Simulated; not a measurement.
Reactions of CH7BGeO, SMILES `B[O][GeH2][CH3]`.

Program: an electronic-structure code. Geometries: PBE0-D4/def2-TZVP. ΔE: electronic, gas phase. CCSD(T)/CBS is the MP2 limit (def2-TZVPP, def2-QZVPP) plus CCSD(T) − MP2 in def2-TZVPP, frozen cores. This one scheme is used for every species. Functionals use def2-TZVPP. For Ge outer-core shells are correlated without core-valence functions, which leaves a few kJ/mol of doubt a bond. Scalar relativity is left out up to krypton. One conformer a species, not always the lowest.

| reaction | ωB97M-V (eV) | PBE0-D4 (eV) | CCSD(T)/CBS(def2) (eV) |
| --- | --- | --- | --- |
| `B[O][GeH2][CH3]` + HCl → `[CH3][GeH2][Cl]` + `BO` | -0.54 | -0.58 | -0.50 |
| `B[O][GeH2][CH3]` + `N[SiH](S)Cl` → `CN[SiH](S)Cl` + `B[O][GeH3]` | 0.77 | 0.75 | 0.80 |
| `B[O][GeH2][CH3]` + `[OH][Al]([OH])[SiH3]` → `C[O][Al]([OH])[SiH3]` + `B[O][GeH3]` | 0.98 | 0.96 | 1.04 |
| `B[O][GeH2][CH3]` + H₂ → `[CH3][GeH3]` + `BO` | 0.10 | 0.04 | 0.12 |
| `B[O][GeH2][CH3]` + H₂S → `[CH3][GeH2][SH]` + `BO` | -0.19 | -0.28 | -0.18 |

Largest T1 diagnostic: 0.014, for `BO`.

Wall-clock times of runs on species here (2 to 12 atoms): PBE0-D4/def2-TZVPP single point (13 runs), 0.05 to 4.2 s each; PBE0-D4/def2-TZVP vibrational analysis (11 runs), 0.15 s to 2.3 min each. They ran on 2 to 4 threads of various AMD EPYC and Arm Neoverse processors (where recorded). Some hosts were shared, and the program was a development build.
